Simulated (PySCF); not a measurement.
PySCF input (HF/def2-TZVPD):

```python
from pyscf import gto, scf, dft

mol = gto.M(
    atom='''
    Se   -0.00000000   -0.00000000   -1.69591529
    C     0.00000000    0.00000000    0.00000000
    Se    0.00000000    0.00000000    1.69591529
    ''',
    basis='def2-tzvpd',
    charge=1,
    spin=1,
    symmetry='D2h',
    verbose=4,
)

mf = scf.UHF(mol).density_fit(auxbasis='def2-universal-jkfit')
mf.conv_tol = 1e-9
mf.max_cycle = 100
mf.max_memory = 1500
mf.kernel()
if not mf.converged:
    mf = mf.newton()
    mf.kernel(mf.make_rdm1())
mf.analyze()
```

Output:

```
PySCF version 2.14.0

[INPUT] verbose = 4
[INPUT] num. atoms = 3
[INPUT] num. electrons = 73
[INPUT] charge = 1
[INPUT] spin (= nelec alpha-beta = 2S) = 1
[INPUT] symmetry D2h subgroup None
[INPUT] Mole.unit = angstrom
[INPUT] Symbol           X                Y                Z      unit          X                Y                Z       unit  Magmom
[INPUT]  1 Se     0.000000000000   0.000000000000  -1.695915290000 AA    0.000000000000   0.000000000000  -3.204815428562 Bohr   0.0
[INPUT]  2 C      0.000000000000   0.000000000000   0.000000000000 AA    0.000000000000   0.000000000000   0.000000000000 Bohr   0.0
[INPUT]  3 Se     0.000000000000   0.000000000000   1.695915290000 AA    0.000000000000   0.000000000000   3.204815428562 Bohr   0.0

nuclear repulsion = 307.662023595011
point group symmetry = Dooh, use subgroup D2h
symmetry origin: [0. 0. 0.]
symmetry axis x: [1. 0. 0.]
symmetry axis y: [0. 1. 0.]
symmetry axis z: [0. 0. 1.]
num. orbitals of irrep Ag = 37
num. orbitals of irrep B1g = 9
num. orbitals of irrep B2g = 16
num. orbitals of irrep B3g = 16
num. orbitals of irrep Au = 7
num. orbitals of irrep B1u = 30
num. orbitals of irrep B2u = 18
num. orbitals of irrep B3u = 18
number of shells = 51
number of NR pGTOs = 276
number of NR cGTOs = 151
basis = def2-tzvpd
ecp = {}

******** <class 'pyscf.df.df_jk.DFSymAdaptedUHF'> ********
method = DFSymAdaptedUHF
initial guess = minao
damping factor = 0
level_shift factor = 0
DIIS = <class 'pyscf.scf.diis.CDIIS'>
diis_start_cycle = 1
diis_space = 8
diis_damp = 0
SCF conv_tol = 1e-09
SCF conv_tol_grad = None
SCF max_cycles = 100
direct_scf = False
number electrons alpha = 37  beta = 36
Freeze 0 electrons in irreps []
    73 free electrons in irreps Ag B1g B2g B3g Au B1u B2u B3u
Set gradient conv threshold to 3.16228e-05
******** <class 'pyscf.df.df.DF'> ********
auxbasis = def2-universal-jkfit
init E= -4836.16998949349
alpha HOMO (B3g) = -0.274868449181734  LUMO (B2u) = -0.021096792169212
beta  HOMO (B2g) = -0.274868449181735  LUMO (B3g) = -0.274868449181734

WARN: HOMO -0.274868449181734 >= LUMO -0.274868449181734

WARN: alpha-B2g HOMO -0.274868449181735 > system LUMO -0.274868449181734
[...]
beta  HOMO (B2g) = -0.554605348214964  LUMO (B3g) = -0.254586307474689
  HOMO = -0.554605348215  LUMO = -0.254586307475  gap/eV = 8.16393
Extra cycle  E= -4837.24343758746  delta_E= -9.73e-11  |g|= 5.2e-06  |ddm|= 1.53e-05
converged SCF energy = -4837.24343758746  <S^2> = 1.1361813  2S+1 = 2.3547241
**** SCF Summaries ****
Total Energy =                       -4837.243437587460903
Nuclear Repulsion Energy =             307.662023595011135
One-electron Energy =                -7333.219631857333297
Two-electron Energy =                 2188.314170674861543
Two-electron Coulomb Energy =         2364.308381030106375
DFT Exchange-Correlation Energy =     -175.994210355244832
HOMO-LUMO gap [eV] =                     8.163933930933728
Wave-function symmetry = B3g
alpha occupancy for each irrep:     Ag  B1g  B2g  B3g   Au  B1u  B2u  B3u
                                    10    1    4    4    1    9    4    4
beta  occupancy for each irrep:     Ag  B1g  B2g  B3g   Au  B1u  B2u  B3u
                                    10    1    4    3    1    9    4    4
**** MO energy ****
alpha MO #1 (Ag #1), energy= -461.123790742237 occ= 1
alpha MO #2 (B1u #1), energy= -461.12378853497 occ= 1
alpha MO #3 (Ag #2), energy= -60.9253963439915 occ= 1
alpha MO #4 (B1u #2), energy= -60.9253942507941 occ= 1
alpha MO #5 (B3g #1), energy= -54.5292763077274 occ= 1
alpha MO #6 (B2u #1), energy= -54.5292752381571 occ= 1
alpha MO #7 (B1u #3), energy= -54.5250598495918 occ= 1
alpha MO #8 (Ag #3), energy= -54.5250554556485 occ= 1
alpha MO #9 (B2g #1), energy= -54.5248119119201 occ= 1
alpha MO #10 (B3u #1), energy= -54.5248108565992 occ= 1
alpha MO #11 (Ag #4), energy= -11.589938829655 occ= 1
alpha MO #12 (B1u #4), energy= -9.19279183883125 occ= 1
alpha MO #13 (Ag #5), energy= -9.1927868625618 occ= 1
alpha MO #14 (B3g #2), energy= -6.93213547050523 occ= 1
alpha MO #15 (B2u #2), energy= -6.93213351102504 occ= 1
alpha MO #16 (B1u #5), energy= -6.92199232995032 occ= 1
alpha MO #17 (Ag #6), energy= -6.92198535704392 occ= 1
alpha MO #18 (B2g #2), energy= -6.91806440252892 occ= 1
alpha MO #19 (B3u #2), energy= -6.91806239466229 occ= 1
alpha MO #20 (B1u #6), energy= -2.91596453233601 occ= 1
alpha MO #21 (Ag #7), energy= -2.91588373724629 occ= 1
alpha MO #22 (B2u #3), energy= -2.91354122067518 occ= 1
alpha MO #23 (B3g #3), energy= -2.91354101804285 occ= 1
alpha MO #24 (Au #1), energy= -2.9085600990902 occ= 1
alpha MO #25 (B1g #1), energy= -2.90853768254259 occ= 1
alpha MO #26 (B1u #7), energy= -2.90454027779584 occ= 1
alpha MO #27 (Ag #8), energy= -2.90447951758798 occ= 1
alpha MO #28 (B3u #3), energy= -2.90430338310403 occ= 1
alpha MO #29 (B2g #3), energy= -2.90430082977835 occ= 1
alpha MO #30 (Ag #9), energy= -1.30843984433548 occ= 1
alpha MO #31 (B1u #8), energy= -1.22031553401148 occ= 1
alpha MO #32 (Ag #10), energy= -0.896438907582169 occ= 1
alpha MO #33 (B1u #9), energy= -0.77568476883935 occ= 1
alpha MO #34 (B2u #4), energy= -0.720820590971787 occ= 1
alpha MO #35 (B3u #4), energy= -0.699330421502183 occ= 1
alpha MO #36 (B3g #4), energy= -0.649317745062948 occ= 1
alpha MO #37 (B2g #4), energy= -0.59771950820437 occ= 1
alpha MO #38 (B3u #5), energy= -0.163388806891746 occ= 0
alpha MO #39 (B2u #5), energy= -0.158337028395562 occ= 0
alpha MO #40 (Ag #11), energy= -0.0861970438155652 occ= 0
alpha MO #41 (Ag #12), energy= -0.0798532673647211 occ= 0
alpha MO #42 (B1u #10), energy= -0.0681135735289118 occ= 0
alpha MO #43 (B2u #6), energy= -0.0616268750654312 occ= 0
alpha MO #44 (B3u #6), energy= -0.0560395056482226 occ= 0
alpha MO #45 (B3g #5), energy= -0.0355372871572168 occ= 0
alpha MO #46 (B2g #5), energy= -0.0314716771340589 occ= 0
alpha MO #47 (Ag #13), energy= -0.0135749535150254 occ= 0
alpha MO #48 (B1g #2), energy= -0.00825357301251461 occ= 0
alpha MO #49 (B1u #11), energy= -0.0067424111052734 occ= 0
alpha MO #50 (Ag #14), energy= -0.00613961787804857 occ= 0
alpha MO #51 (B1u #12), energy= 0.0436225505955342 occ= 0
alpha MO #52 (Au #2), energy= 0.0441083995983704 occ= 0
alpha MO #53 (B1u #13), energy= 0.0451807402169049 occ= 0
alpha MO #54 (B2u #7), energy= 0.0688078715735703 occ= 0
alpha MO #55 (B3u #7), energy= 0.0705576914337755 occ= 0
alpha MO #56 (Ag #15), energy= 0.0718129233345906 occ= 0
alpha MO #57 (B3g #6), energy= 0.0914485098241555 occ= 0
alpha MO #58 (B2g #6), energy= 0.0982461761566182 occ= 0
alpha MO #59 (Ag #16), energy= 0.135357911562366 occ= 0
alpha MO #60 (B1u #14), energy= 0.179134672094784 occ= 0
alpha MO #61 (B1g #3), energy= 0.188965336657746 occ= 0
alpha MO #62 (Ag #17), energy= 0.189194772675229 occ= 0
alpha MO #63 (B2u #8), energy= 0.208340142381139 occ= 0
alpha MO #64 (B3u #8), energy= 0.223019913692205 occ= 0
alpha MO #65 (Ag #18), energy= 0.226684821877136 occ= 0
alpha MO #66 (B3g #7), energy= 0.232010005837679 occ= 0
alpha MO #67 (B2g #7), energy= 0.244341807271449 occ= 0
alpha MO #68 (B3g #8), energy= 0.282771086368232 occ= 0
alpha MO #69 (B2g #8), energy= 0.300603066699288 occ= 0
alpha MO #70 (B1u #15), energy= 0.311395667367657 occ= 0
alpha MO #71 (Au #3), energy= 0.314507570659836 occ= 0
alpha MO #72 (B1u #16), energy= 0.317979826592963 occ= 0
alpha MO #73 (B1g #4), energy= 0.319188115553533 occ= 0
alpha MO #74 (Ag #19), energy= 0.319624745619947 occ= 0
alpha MO #75 (Ag #20), energy= 0.332833147305568 occ= 0
alpha MO #76 (B2u #9), energy= 0.412537078248306 occ= 0
alpha MO #77 (B3u #9), energy= 0.413157799132613 occ= 0
alpha MO #78 (Ag #21), energy= 0.475179156066346 occ= 0
alpha MO #79 (B1u #17), energy= 0.477395295567836 occ= 0
alpha MO #80 (B2u #10), energy= 0.478014568558139 occ= 0
alpha MO #81 (B3u #10), energy= 0.494668392824117 occ= 0
alpha MO #82 (B3g #9), energy= 0.603095825579205 occ= 0
alpha MO #83 (B2g #9), energy= 0.613801337441577 occ= 0
alpha MO #84 (B1u #18), energy= 0.648384588941266 occ= 0
alpha MO #85 (Ag #22), energy= 0.681350146323012 occ= 0
alpha MO #86 (B1g #5), energy= 0.838073645629076 occ= 0
alpha MO #87 (Ag #23), energy= 0.838405725484581 occ= 0
alpha MO #88 (B3g #10), energy= 0.942872973384131 occ= 0
alpha MO #89 (B2g #10), energy= 0.955250573712926 occ= 0
alpha MO #90 (Ag #24), energy= 0.981106660589553 occ= 0
alpha MO #91 (B1u #19), energy= 1.11165160167651 occ= 0
alpha MO #92 (Ag #25), energy= 1.13542131453891 occ= 0
alpha MO #93 (B2u #11), energy= 1.24681961479556 occ= 0
alpha MO #94 (B1g #6), energy= 1.25239531574509 occ= 0
alpha MO #95 (Ag #26), energy= 1.25350204559395 occ= 0
alpha MO #96 (B3u #11), energy= 1.26569376560209 occ= 0
alpha MO #97 (Au #4), energy= 1.26761475546866 occ= 0
alpha MO #98 (B1u #20), energy= 1.26770158758285 occ= 0
alpha MO #99 (B1u #21), energy= 1.30117764044269 occ= 0
alpha MO #100 (Au #5), energy= 1.30167818357876 occ= 0
alpha MO #101 (B2u #12), energy= 1.31706624115535 occ= 0
alpha MO #102 (B3u #12), energy= 1.3171411145113 occ= 0
[...]
```

The determinant is spin-contaminated: <S^2> is 1.14 against 0.75 for a pure state.
